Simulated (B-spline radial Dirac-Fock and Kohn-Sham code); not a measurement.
# The L3-M23M23 Auger spectrum of Lr

System: the free lawrencium atom, configuration [Rn] 5f12 6d2 7s2 7p1 (not the ground configuration).

Calculated with a B-spline atomic structure program, using Dirac-Fock (average of configuration) total-energy differences with a finite nucleus, the Breit interaction including its frequency dependence, and self-energy and vacuum-polarisation corrections. The two-hole levels come from diagonalising the Coulomb interaction among the jj configurations; intensities are independent-particle Coulomb rates. Kinetic energies are from the vacuum level. Correlation energy is missing from these numbers. Open outer shells are spectators and are not coupled to the holes.

```tsv
kinetic energy (eV)	J	leading jj holes (weight)	leading LS term (weight)	intensity (%)
7244.5	0	M2M2 (1.00)	³P0 (0.66)	0.1
8875.0	2	M2M3 (1.00)	¹D2 (0.67)	34.5
8888.8	1	M2M3 (1.00)	³P1 (1.00)	15.0
10474.3	0	M3M3 (1.00)	¹S0 (0.66)	12.0
10502.5	2	M3M3 (1.00)	³P2 (0.67)	38.5
```

The strongest line, by its leading LS label ³P2, lies at 10502.5 eV. The mean weight of the leading component is 1.00 in jj and 0.73 in LS coupling, so jj labels describe these levels better.
